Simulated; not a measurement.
Removal energies from the oganesson ion Og2+, [Rn] 5f14 6d10 7s2 7p4, by Delta-SCF beside the eigenvalue of the level emptied. Calculated with a radial shooting solver on a logarithmic mesh with Libxc functionals: non-relativistic Kohn-Sham, PBE, spin-polarised, spherical densities, point nucleus. Open shells are filled with parallel spins first.

| removed from | final configuration | Delta-SCF (eV) | -eigenvalue (eV) |
|---|---|---|---|
| 7p | [Rn] 5f14 6d10 7s2 7p3 | 25.760 | 21.858 |
| 7s | [Rn] 5f14 6d10 7s1 7p4 | 34.604 | 30.239 |
| 6d | [Rn] 5f14 6d9 7s2 7p4 | 69.457 | 62.567 |
| 6p | [Hg] 5f14 6p5 6d10 7s2 7p4 | 124.89 | 117.22 |

Timing: 5 timed runs behind this took 0.37 to 0.38 s of wall time each (median 0.37 s), on one thread (processor not recorded).
